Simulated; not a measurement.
Saddle point of CH8SSi2, closed shell (CH₈SSi₂ ([CH3][SiH]([SiH3])[SH]) → CH₄SSi ([CH3][SiH][S]) + SiH₄; bonds formed: Si2–H4; bonds broken: Si1–Si2, S3–H4), PBE0-D4/def2-TZVP structure:

```json
{"atom": "Si1", "x (Å)": "-0.5527", "y (Å)": "-0.3521", "z (Å)": "-0.8514"}
{"atom": "Si2", "x (Å)": "1.7144", "y (Å)": "0.2465", "z (Å)": "0.2814"}
{"atom": "S3", "x (Å)": "-0.4171", "y (Å)": "-2.3285", "z (Å)": "-1.2862"}
{"atom": "H4", "x (Å)": "0.8209", "y (Å)": "-1.1528", "z (Å)": "-0.4828"}
{"atom": "H5", "x (Å)": "-0.3522", "y (Å)": "0.6749", "z (Å)": "-1.9109"}
{"atom": "C6", "x (Å)": "-1.6609", "y (Å)": "0.2810", "z (Å)": "0.4974"}
{"atom": "H7", "x (Å)": "1.8465", "y (Å)": "-0.2765", "z (Å)": "1.6633"}
{"atom": "H8", "x (Å)": "1.3756", "y (Å)": "1.6952", "z (Å)": "0.3107"}
{"atom": "H9", "x (Å)": "2.9608", "y (Å)": "0.0336", "z (Å)": "-0.4929"}
{"atom": "H10", "x (Å)": "-2.6922", "y (Å)": "0.1492", "z (Å)": "0.1505"}
{"atom": "H11", "x (Å)": "-1.5435", "y (Å)": "-0.3092", "z (Å)": "1.4074"}
{"atom": "H12", "x (Å)": "-1.4997", "y (Å)": "1.3386", "z (Å)": "0.7134"}
```

Energies are electronic, without zero-point energy. Barriers and step energies count from the start structure reached by relaxing down the imaginary mode; all methods use the PBE0-D4 structures, on which another method's saddle can fall below an end. Program: an electronic-structure code. Basis: def2-TZVPP, with def2-QZVPP for the basis limit. Cores are frozen in the correlated methods. B3LYP uses VWN-RPA correlation. Extrapolation: Hartree–Fock as exp(−7.88 √X), correlation as X^−2.97.

```csv
method,barrier (kJ/mol),step energy (kJ/mol)
SPW92,168.4,111.1
PBE-D4,179.6,101.3
BLYP-D4,189.4,82.4
r2SCAN-D4,188.5,100.4
B97M-V,193.1,96.2
PBE0-D4,200.0,109.9
B3LYP-D4,?,91.8
r2SCAN0-D4,203.9,106.6
BHLYP-D4,230.0,100.2
CAM-B3LYP-D4,220.8,99.3
wB97X-V,225.4,110.1
wB97M-V,214.9,96.6
B2PLYP,?,92.1
PBE-QIDH,212.6,109.5
RPA on PBE,215.1,95.4
HF,?,97.0
MP2,207.4,94.5
CCSD,229.7,101.8
CCSD(T),217.2,99.1
```

Task: Fill in the withheld barriers. (An estimate is asked for; the value comes from the calculation.)

Result: Computed: B2PLYP 209.6; HF 270.6; B3LYP-D4 205.6 kJ/mol. Each is the energy of the saddle less that of the start structure, by the same method.

For comparison, the barrier by CCSD(T) at an estimated basis limit (MP2 extrapolated from triple and quadruple zeta, plus CCSD(T) − MP2 in triple zeta) is 211.3 kJ/mol.

The T1 diagnostic stays at or below 0.016.

Labels in which every atom is bracketed show which atoms are joined, not bond orders.

For scale, one of the runs: CCSD(T)/def2-TZVPP, 269 basis functions, launched by `dft run in.yaml --threads 4 --pin off --events-out ev --progress --plain --max-ram 9574MiB`. Time: 98 s of wall clock on 4 CPU threads of an Arm Neoverse V2; the host was shared. Peak host memory: 6.2 GiB.
